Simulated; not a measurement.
`CC1(F)C=C1[SiH3]` → `C=C1C[SiH]1CF`  (isomerisation)

Isolated molecules relaxed with PBE0-D4/def2-TZVP; ΔE leaves out vibrations. CBS: MP2 limit from def2 TZ/QZ plus the TZ coupled-cluster correction, frozen cores. Each species was taken in one conformer, which may not be the lowest.

```tsv
species	CCSD(T)/CBS(def2) energy (Eh)
`CC1(F)C=C1[SiH3]`	-545.20823
`C=C1C[SiH]1CF`	-545.20813
```

(1) Work out ΔE.

Largest T1 diagnostic among the species: 0.012.

## Answers

(1) ΔE = (-545.20813) − (-545.20823) = 0.00010 Eh = +0.3 kJ/mol.

In def2-TZVPP, CCSD(T) changes the Hartree–Fock value by −17.1 kJ/mol (the triples alone add −1.9 kJ/mol) and MP2 changes it by −10.4 kJ/mol. From PBE to PBE0 (25 % exact exchange), in def2-TZVPP and without D4, ΔE moves by +5.9 kJ/mol.

Wall times of runs on species here: CCSD(T)/def2-TZVPP single point (2 runs), 7.9 to 14 min each. They ran on 4 threads of Arm Neoverse V2 or Intel Xeon at 2.6 GHz. Shared hosts; development build.
